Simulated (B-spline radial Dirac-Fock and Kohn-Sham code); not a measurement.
## Dipole and non-dipole photoemission parameters of Es²⁺ 6p1/2

System: Es²⁺ in the configuration [Rn] 5f11; threshold 55.07 eV (orbital energy of the model). Model: Dirac-Hartree-Slater photoionisation with a Latter tail; cross sections with all multipoles, angular parameters from the dipole term and its interference with E2. Program: a radial finite-basis atomic code.

Input file task.json (cfg lists n, l and occupation; rrms is the nuclear radius in fm):

```json
{"items": [{
  "Z": 99,
  "q": 2,
  "cfg": [[1, 0, 2], [2, 0, 2], [2, 1, 6], [3, 0, 2], [3, 1, 6], [3, 2, 10], [4, 0, 2], [4, 1, 6], [4, 2, 10], [4, 3, 14], [5, 0, 2], [5, 1, 6], [5, 2, 10], [5, 3, 11], [6, 0, 2], [6, 1, 6]],
  "A": 252,
  "rrms": 5.8505,
  "do": "xps",
  "hv": [200.0, 241.0, 292.0, 296.0, 356.0, 361.0, 369.0, 416.0, 600, 631.0, 747.0, 800, 1020.0, 1100.0, 1240.0, 1430.0, 1850.0, 2000.0, 3540.0, 4000, 4620.0, 4800.0, 5414.7, 7330.0, 7500.0, 8047.8, 8970.0, 9251.7, 12000, 15000]
}]}
```

Command: `python xray2_run.py task.json out`

For linearly polarised light dσ/dΩ = σ/(4π) [1 + β P₂(cos θ) + (δ + γ cos²θ) sin θ cos φ], with θ from the polarisation vector and φ the angle between the beam and the projection of the electron momentum on the plane normal to the polarisation.

| hν (eV) | σ (kb) | β | γ | δ |
| --- | --- | --- | --- | --- |
| 200 | 66.9 | 0.994 | 0.306 | 0.008 |
| 241 | 39.8 | 0.718 | 0.232 | 0.019 |
| 292 | 24.0 | 0.425 | 0.139 | 0.032 |
| 296 | 23.2 | 0.404 | 0.132 | 0.033 |
| 356 | 14.7 | 0.155 | 0.049 | 0.045 |
| 361 | 14.2 | 0.140 | 0.044 | 0.046 |
| 369 | 13.5 | 0.117 | 0.037 | 0.047 |
| 416 | 10.4 | 0.027 | 0.014 | 0.052 |
| 600 | 5.31 | 0.122 | 0.160 | 0.046 |
| 631 | 4.92 | 0.172 | 0.201 | 0.043 |
| 747 | 3.91 | 0.380 | 0.353 | 0.031 |
| 800 | 3.59 | 0.475 | 0.416 | 0.026 |
| 1020 | 2.70 | 0.809 | 0.607 | 0.007 |
| 1100 | 2.48 | 0.906 | 0.649 | 0.002 |
| 1240 | 2.17 | 1.048 | 0.695 | -0.005 |
| 1430 | 1.85 | 1.194 | 0.717 | -0.011 |
| 1850 | 1.38 | 1.402 | 0.674 | -0.018 |
| 2000 | 1.26 | 1.452 | 0.643 | -0.019 |
| 3540 | 0.595 | 1.672 | 0.284 | -0.019 |
| 4000 | 0.500 | 1.695 | 0.205 | -0.018 |
| 4620 | 0.405 | 1.713 | 0.124 | -0.017 |
| 4800 | 0.382 | 1.716 | 0.105 | -0.017 |
| 5414.7 | 0.318 | 1.724 | 0.056 | -0.017 |
| 7330 | 0.194 | 1.725 | 0.011 | -0.016 |
| 7500 | 0.187 | 1.724 | 0.013 | -0.015 |
| 8047.8 | 0.165 | 1.721 | 0.024 | -0.015 |
| 8970 | ? | ? | ? | ? |
| 9251.7 | 0.129 | 1.711 | 0.068 | -0.014 |
| 12000 | 0.0800 | 1.683 | 0.233 | -0.012 |
| 15000 | 0.0518 | 1.651 | 0.459 | -0.008 |

Q: Give the values at 8970 eV.

A: σ = 0.137 kb, β = 1.713, γ = 0.056, δ = -0.015.

Values without a named source are computed, but for edge energies of neutral atoms, which are taken from tables.
